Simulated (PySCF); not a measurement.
Isomers of C7H7FO and their computed core-level spectra.

Level of theory: PySCF 2.14.0, delta-SCF UKS SCAN, pcX-2 on the ionised atom, pcseg-1 elsewhere, spin-free X2C. Geometries: PBE0-D3(BJ)/def2-SVP; isolated species, one conformer each.

Line lists (1s up to Mg, 2p3/2 beyond; areas count atoms within a level, one atom standing for each set equivalent by bonding):
1. C 1s: 290.15 (area 1), 290.28 (area 2), 290.38 (area 2), 292.02 (area 1), 294.84 (area 1) eV; O 1s: 539.39 eV; F 1s: 692.68 eV
2. C 1s: 290.08 (area 1), 290.14 (area 1), 290.33 (area 1), 290.51 (area 1), 292.15 (area 1), 292.61 (area 1), 292.66 (area 1) eV; O 1s: 539.11 eV; F 1s: 692.89 eV
3. C 1s: 290.35 (area 1), 290.39 (area 1), 290.47 (area 1), 290.52 (area 1), 290.56 (area 1), 292.41 (area 1), 292.58 (area 1) eV; O 1s: 538.95 eV; F 1s: 692.99 eV

Structures:
A. `c1c(CO)c(ccc1)F`
B. `COc1cccc(F)c1`
C. `FCOc1ccccc1`

Task: Match each list to its structure.

Result: 
- 1 = C: no other candidate has these counts of sites. C 1s: 290.15 aromatic CH carbon, 290.28 aromatic CH carbon (×2), 290.38 aromatic CH carbon (×2), 292.02 aromatic carbon bearing oxygen, 294.84 sp3 C–F carbon; O 1s: 539.39 aryl ether oxygen; F 1s: 692.68 alkyl fluorine.
- 2 = B: another candidate has the same counts of sites, so positions decide. C 1s: 290.08 aromatic CH carbon, 290.14 aromatic CH carbon, 290.33 aromatic CH carbon, 290.51 aromatic CH carbon, 292.15 aromatic carbon bearing oxygen, 292.61 aromatic C–F carbon, 292.66 methoxy carbon; O 1s: 539.11 aryl ether oxygen; F 1s: 692.89 aryl fluorine.
- 3 = A: another candidate has the same counts of sites, so positions decide. C 1s: 290.35 aromatic CH carbon, 290.39 aromatic CH carbon, 290.47 aromatic CH carbon, 290.52 aromatic CH carbon, 290.56 substituted aromatic carbon, 292.41 carbinol carbon (C–OH), 292.58 aromatic C–F carbon; O 1s: 538.95 alcohol oxygen; F 1s: 692.99 aryl fluorine.

2 of these hole states are spin-contaminated (⟨S²⟩ up to 0.86, against 0.75; counted from 0.85) and less certain.

Run times: 3 timed runs behind this (inputs of 16 atoms) needed 85 s to 2 min of wall time each, on one thread (processor not recorded).
